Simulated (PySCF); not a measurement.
# Ra(SH)2 at several levels of theory

Computed with PySCF 2.14.0 (density fitting, no spin-orbit coupling) at the geometry relaxed with PBE:

```xyz
5
Ra(SH)2 (singlet)
Ra   -1.7224    0.0000    0.0000
S    -0.0587    0.3722    2.3975
H     1.1652    0.1985    1.8212
S    -0.0587   -0.3722   -2.3975
H     1.1652   -0.1985   -1.8212
```

```json
{"level": "PBE", "basis": "Ra CRENBL with ECP78, S def2-SVP, H def2-SVP", "state": "singlet", "HOMO (eV)": "-4.85", "gap (eV)": "2.36", "charge on Ra1 (e)": "0.84", "dipole about the centre of mass (D)": "6.91", "largest force component (eV/Å)": "0.01"}
{"level": "revPBE", "basis": "the same", "state": "singlet", "HOMO (eV)": "-4.81", "gap (eV)": "2.35", "charge on Ra1 (e)": "0.86", "dipole about the centre of mass (D)": "7.02", "largest force component (eV/Å)": "0.13"}
{"level": "B3LYP", "basis": "the same", "state": "singlet", "HOMO (eV)": "-5.65", "gap (eV)": "3.43", "charge on Ra1 (e)": "0.90", "dipole about the centre of mass (D)": "7.48", "largest force component (eV/Å)": "0.26"}
{"level": "r2SCAN", "basis": "the same", "state": "singlet", "HOMO (eV)": "-5.04", "gap (eV)": "3.07", "charge on Ra1 (e)": "0.97", "dipole about the centre of mass (D)": "7.50", "largest force component (eV/Å)": "0.28"}
{"level": "PBE0", "basis": "the same", "state": "singlet", "HOMO (eV)": "-5.92", "gap (eV)": "3.94", "charge on Ra1 (e)": "0.95", "dipole about the centre of mass (D)": "7.58", "largest force component (eV/Å)": "0.27"}
{"level": "PBE", "basis": "Ra CRENBL with ECP78, S def2-TZVP, H def2-TZVP", "state": "singlet", "HOMO (eV)": "-4.98", "gap (eV)": "2.48", "charge on Ra1 (e)": "1.15", "dipole about the centre of mass (D)": "7.56", "largest force component (eV/Å)": "0.23"}
```

Charges are Mulliken's, which hang on the basis. The relaxation used the grid (50, 194), these runs (75, 302) or, all-electron (x2c bases, spin-free X2C Hamiltonian), (99, 590).

**Question.** What does PBE with Ra cc-pVDZ-X2C, S x2c-SVPall, H x2c-SVPall give here?

**Answer.** state singlet, HOMO (eV) -4.95, gap (eV) 2.38, charge on Ra1 (e) 0.59, dipole about the centre of mass (D) 6.82, largest force component (eV/Å) 0.19. Time: 19 s on 2 threads of Intel(R) Xeon(R) 6975P-C (Granite Rapids), with other jobs on the host, from free ions and atoms.

In the first row's basis the gap widens with exact exchange: 2.3 to 3.1 eV for revPBE, PBE, r2SCAN (none); 3.4 to 3.9 eV for B3LYP, PBE0 (a fixed share).
